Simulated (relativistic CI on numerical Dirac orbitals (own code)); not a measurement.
## Sensitivity of the levels of Po⁴³⁺ to α

Computed by Dirac-Coulomb-Breit CI, orbitals from a KLI potential per configuration, derivatives by finite differences, unscaled Slater integrals, QED left out (own radial code, finite nucleus).

Configuration list (outside the closed core [Ar] 3d10): 4s2.4p6.4d5, 4s2.4p6.4d4.4f, 4s2.4p4.4d7, 4s.4p6.4d6, 4p6.4d7, 4s2.4p6.4d4.5s, 4s2.4p6.4d3.5s2, 4p6.4d5.5s2. Levels of other configurations are missing.

With x = (α/α₀)² − 1 an excitation energy changes as ω = ω₀ + qx; K = 2q/ω₀ is the relative enhancement. Terms are leading LS components, so labels can repeat.

Lowest level 4s2.4p6.4d5 2D_5/2.

| Level | ω₀ (cm⁻¹) | q (cm⁻¹) | K |
| --- | --- | --- | --- |
| 4s2.4p6.4d5 6S_5/2 | 233977 | 288300 | 2.46 |
| 4s2.4p6.4d5 4G_7/2 | 282096 | 283400 | 2.01 |
| 4s2.4p6.4d5 4D_3/2 | 285025 | 286300 | 2.01 |
| 4s2.4p6.4d5 2H_11/2 | 294215 | 281600 | 1.91 |
| 4s2.4p6.4d5 2G_9/2 | 311294 | 286400 | 1.84 |
| 4s2.4p6.4d5 2D_5/2 | 322183 | 291600 | 1.81 |
| 4s2.4p6.4d5 4P_1/2 | 333086 | 303100 | 1.82 |
| 4s2.4p6.4d5 2F_7/2 | 340139 | 286800 | 1.69 |
| 4s2.4p6.4d5 2D_3/2 | 401005 | 306200 | 1.53 |
| 4s2.4p6.4d5 6S_5/2 | 509032 | 568300 | 2.23 |
| 4s2.4p6.4d5 4D_7/2 | 545694 | 573700 | 2.1 |
| 4s2.4p6.4d5 4G_11/2 | 554597 | 570400 | 2.06 |
| 4s2.4p6.4d5 4G_9/2 | 558887 | 571000 | 2.04 |
| 4s2.4p6.4d5 4D_1/2 | 569383 | 578100 | 2.03 |
| 4s2.4p6.4d5 4P_3/2 | 574536 | 577300 | 2.01 |
| 4s2.4p6.4d5 2I_13/2 | 579905 | 569300 | 1.96 |
| 4s2.4p6.4d5 2F_5/2 | 582214 | 574200 | 1.97 |
| 4s2.4p6.4d5 2H_9/2 | 605902 | 574000 | 1.89 |
| 4s2.4p6.4d5 2G_7/2 | 615861 | 573500 | 1.86 |
| 4s2.4p6.4d5 4F_5/2 | 617552 | 575400 | 1.86 |
| 4s2.4p6.4d5 2D_3/2 | 621391 | 569400 | 1.83 |
| 4s2.4p6.4d5 4P_1/2 | 641771 | 575500 | 1.79 |
| 4s2.4p6.4d5 2G_7/2 | 646896 | 575800 | 1.78 |

At this charge energies of transitions that change n are usually good to better than 1 %, and those within a shell (Δn = 0) to a few per cent.
